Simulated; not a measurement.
Results of a calculation; reference values are marked as such.
Rn I, 86 electrons, occupied as [Hg] 6p5 7f1 (not the ground configuration).

Code: a radial shooting solver on a logarithmic mesh with Libxc functionals. Model: Dirac Kohn-Sham, PBE, spin-unpolarised, spherical densities, point nucleus; open shells fill j = l - 1/2 first.

Energy parts (eV):
part                       energy
total                  -642759.30
kinetic                 763041.99
electron-nucleus      -1638339.67
Hartree                 244079.77
exchange-correlation    -11541.38

Orbitals (lengths in bohr, moments of r in powers of bohr; <r^-3> diverges for s and p1/2; r(max) is where P^2 peaks):
orbital  occ.  eigenvalue (eV)    <1/r>    r(max)    <r^-3>       <r^4>
1s1/2       2        -98463.69    109.5  0.009112         -   2.778e-07
2s1/2       2        -17918.20    27.30   0.05362         -  0.00003899
2p1/2       2        -17234.99    27.21   0.03889         -  0.00002274
2p3/2       4        -14483.27    21.08   0.04708     27700  0.00003892
3s1/2       2        -4399.656    9.983    0.1510         -    0.001397
3p1/2       2        -4090.846    9.884    0.1403         -    0.001201
3p3/2       4        -3468.441    8.273    0.1568      6674    0.001780
3d3/2       4        -2969.293    8.175    0.1213      1178    0.001149
3d5/2       6        -2839.051    7.829    0.1257     940.4    0.001290
4s1/2       2        -1054.901    4.257    0.3379         -     0.02962
4p1/2       2        -918.9788    4.145    0.3347         -     0.03081
4p3/2       4        -762.5372    3.590    0.3674      1689     0.04452
4d3/2       4        -543.2154    3.400    0.3569     274.6     0.04927
4d5/2       6        -514.0846    3.279    0.3666     213.7     0.05480
4f5/2       6        -227.8292    2.975    0.3187     49.65     0.07014
4f7/2       8        -220.7892    2.929    0.3230     46.83     0.07409
5s1/2       2        -208.9688    1.822    0.7207         -      0.6232
5p1/2       2        -159.7929    1.705    0.7491         -      0.7966
5p3/2       4        -127.1043    1.501    0.8229     349.6       1.186
5d3/2       4         -56.7976    1.249    0.9206     42.59       2.596
5d5/2       6         -52.3749    1.204    0.9475     32.52       2.970
6s1/2       2         -29.5290   0.7083     1.643         -       21.47
6p1/2       2         -17.7906   0.5987     1.862         -       42.86
6p3/2       3         -13.8573   0.5202     2.098     40.22       71.70
7f5/2       1          -0.2877  0.03323     50.67  0.001364     5856000

The highest occupied level is 7f5/2 at -0.288 eV. Summed over all electrons, <r^2> = 2172 bohr^2, which gives a Langevin (diamagnetic) susceptibility term of -1.72e+03 x 10^-6 cm^3/mol. The density falls to 0.001 e/bohr^3 at r = 4.27 bohr.

Empty levels of this run are not shown, since the potential may be unsettled where no density lies.

The run behind this needed 0.46 s (wall time) on one thread (processor not recorded).
